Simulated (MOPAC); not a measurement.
MOPAC input (PM3):

```
PM3 FORCE THERMO(298,298) PRECISE LET CHARGE=-1 GEO-OK AUX(PRECISION=9) THREADS=1
H4AsSi

Si   -1.64446635 1   -0.14367105 1    0.10990865 1
As    0.74572203 1    0.06780983 1   -0.04936651 1
H    -1.91976459 1    1.03049801 1   -0.81246971 1
H    -1.73654381 1    0.63403715 1    1.41065298 1
H     0.90026771 1   -0.73905508 1   -1.34497500 1
H     1.08103108 1   -1.13019844 1    0.84833071 1
```

Output:

```
 *******************************************************************************
 **                                                                           **
 **                              MOPAC v23.2.5                                **
 **                                                                           **
 *******************************************************************************
 ** MOPAC's Digital Object Identifier: https://doi.org/10.5281/zenodo.6511958 **
 **                                                                           **
 ** Please cite the open-source release paper for use of this MOPAC version:  **
 ** J. E. Moussa and J. J. P. Stewart (2026)                                  **
 ** MOPAC: An open-source semiempirical molecular orbital program             **
 ** J. Open Source Softw., 11(119), 8025, https://doi.org/10.21105/joss.08025 **
 *******************************************************************************

                              PM3 CALCULATION RESULTS

 *******************************************************************************
 *  PM3        - The PM3 Hamiltonian to be used
 *  GEO-OK     - OVERRIDE INTERATOMIC DISTANCE AND OTHER SAFETY CHECKS
 *
 *
 *
 *                 CHARGE ON SYSTEM = -1
 *
 *
 *
 *  LET        - OVERRIDE SOME SAFETY CHECKS
 *  PRECISE    - TIGHTER CRITERIA TO BE USED
 *  FORCE      - FORCE CALCULATION SPECIFIED
 *  AUX        - OUTPUT AUXILIARY INFORMATION
 *  THERMO     - THERMODYNAMIC QUANTITIES TO BE CALCULATED
 *******************************************************************************
PM3 FORCE THERMO(298,298) PRECISE LET CHARGE=-1 GEO-OK AUX(PRECISION=9) THREADS=1
 H4AsSi

   ATOM   CHEMICAL          X               Y               Z
  NUMBER   SYMBOL      (ANGSTROMS)     (ANGSTROMS)     (ANGSTROMS)

     1      Si         -1.64446635  *  -0.14367105  *   0.10990865  *
     2      As          0.74572203  *   0.06780983  *  -0.04936651  *
     3       H         -1.91976459  *   1.03049801  *  -0.81246971  *
     4       H         -1.73654381  *   0.63403715  *   1.41065298  *
     5       H          0.90026771  *  -0.73905508  *  -1.34497500  *
     6       H          1.08103108  *  -1.13019844  *   0.84833071  *

          CARTESIAN COORDINATES

    NO.       ATOM           X           Y           Z

     1        Si         -1.6445     -0.1437      0.1099
     2        As          0.7457      0.0678     -0.0494
     3         H         -1.9198      1.0305     -0.8125
     4         H         -1.7365      0.6340      1.4107
     5         H          0.9003     -0.7391     -1.3450
     6         H          1.0810     -1.1302      0.8483

  H: (PM3): J. J. P. STEWART, J. COMP. CHEM. 10, 209 (1989).
 Si: (PM3): J. J. P. STEWART, J. COMP. CHEM. 10, 209 (1989).
 As: (PM3): J. J. P. STEWART, J. COMP. CHEM. 12, 320-341 (1991).

           Empirical Formula: H4 Si As  =     6 atoms
[...]
 TRAVEL (Ang.)       0.4288         Si1 -- H 3          +4.4% ( 15.3%)      2.1%
 REDUCED MASS        0.4303         Si1 -- H 4          +4.4% ( 15.3%)      2.1%
 EFFECTIVE MASS      1.3374
 FORCE CONSTANT      0.1841

 VIBRATION          8    5A'         ATOM PAIR     ENERGY CONTRIBUTION    RADIAL
 FREQUENCY           878.84         Si1 -- H 3         +45.8% ( 50.1%)      1.9%
 TRANSITION DIPOLE   0.6114         Si1 -- H 4         +45.8% ( 50.1%)      1.9%
 TRAVEL (Ang.)       0.4219         As2 -- H 5          +3.6% ( 14.1%)      0.9%
 REDUCED MASS        0.4311         As2 -- H 6          +3.6% ( 14.1%)      0.9%
 EFFECTIVE MASS      1.4469
 FORCE CONSTANT      0.1962

 VIBRATION          9    4A"         ATOM PAIR     ENERGY CONTRIBUTION    RADIAL
 FREQUENCY          1941.52         Si1 -- H 3         +49.9% ( 71.0%)     97.7%
 TRANSITION DIPOLE   0.6144         Si1 -- H 4         +49.9% ( 71.0%)     97.7%
 TRAVEL (Ang.)       0.2617         Si1 -- As2          +0.2% (  4.0%)      0.0%
 REDUCED MASS        0.5072
 EFFECTIVE MASS      1.3676
 FORCE CONSTANT      1.1265

 VIBRATION         10    6A'         ATOM PAIR     ENERGY CONTRIBUTION    RADIAL
 FREQUENCY          1947.06         Si1 -- H 4         +49.9% ( 70.5%)     98.0%
 TRANSITION DIPOLE   0.7147         Si1 -- H 3         +49.9% ( 70.5%)     98.0%
 TRAVEL (Ang.)       0.2634         Si1 -- As2          +0.1% (  3.4%)      1.7%
 REDUCED MASS        0.4990
 EFFECTIVE MASS      1.2840
 FORCE CONSTANT      1.1146

 VIBRATION         11    5A"         ATOM PAIR     ENERGY CONTRIBUTION    RADIAL
 FREQUENCY          2219.11         As2 -- H 5         +50.0% ( 70.8%)     99.0%
 TRANSITION DIPOLE   0.8387         As2 -- H 6         +50.0% ( 70.8%)     99.0%
 TRAVEL (Ang.)       0.2454
 REDUCED MASS        0.5044
 EFFECTIVE MASS      1.2336
 FORCE CONSTANT      1.4636

 VIBRATION         12    7A'         ATOM PAIR     ENERGY CONTRIBUTION    RADIAL
 FREQUENCY          2222.34         As2 -- H 6         +50.0% ( 70.6%)     99.1%
 TRANSITION DIPOLE   0.8322         As2 -- H 5         +50.0% ( 70.6%)     99.1%
 TRAVEL (Ang.)       0.2457
 REDUCED MASS        0.5027
 EFFECTIVE MASS      1.2042
 FORCE CONSTANT      1.4628

      SYMMETRY NUMBER FOR POINT-GROUP Cs  =  1

          SYSTEM IS A GROUND STATE

 H4AsSi

          MOLECULE IS NOT LINEAR

          THERE ARE 12 GENUINE VIBRATIONS IN THIS SYSTEM
          THIS THERMODYNAMICS CALCULATION IS LIMITED TO
          MOLECULES WHICH HAVE NO INTERNAL ROTATIONS

                    CALCULATED THERMODYNAMIC PROPERTIES
                                          *
   TEMP. (K)   PARTITION FUNCTION   H.O.F.    ENTHALPY  HEAT CAPACITY ENTROPY
                                   KCAL/MOL   CAL/MOLE    CAL/K/MOL  CAL/K/MOL

 298.00  VIB.     0.4533D+01                  1325.0612     9.5494     7.4500
         ROT.     0.3015D+05                   888.2803     2.9808    23.4768
         INT.     0.1367D+06                  2213.3415    12.5302    30.9268
         TRA.     0.1071D+28                  1480.4672     4.9680    39.9185
         TOT.                      -16.128    3693.8087    17.4982    70.8453

   *: NOTE: HEATS OF FORMATION ARE RELATIVE TO THE
            ELEMENTS IN THEIR STANDARD STATE AT 298K
              (=  Standard Enthalpy of Formation).

            Hvib:  Zero-point energy is not included.
                   frequencies of less than zero cm-1 are not included.
            Hrot = (3/2)RT
            Htra = (3/2)RT + pV = (5/2)RT

            Heat capacity is Cp, not Cv

          For more information, see: HTTP://OpenMOPAC.net/Manual/thermochemistry.html

           FORCE CONSTANT IN CARTESIAN COORDINATES (Millidynes/A)

    ATOM   CHEMICAL       X               Y               Z
   NUMBER   SYMBOL  FORCE CONSTANT  FORCE CONSTANT  FORCE CONSTANT

      1      Si        1.941090        2.545008        2.530881
      2      As        1.777879        3.236309        3.236582
      3       H        0.168333        2.156806        0.220841
      4       H        0.168333        0.253868        2.123778
      5       H        0.189789        0.241872        2.827615
      6       H        0.189789        2.854330        0.215157

 **********************
 *                    *
 * JOB ENDED NORMALLY *
 *                    *
 **********************

 == MOPAC DONE ==
```

The dipole moment of an ion depends on the origin.
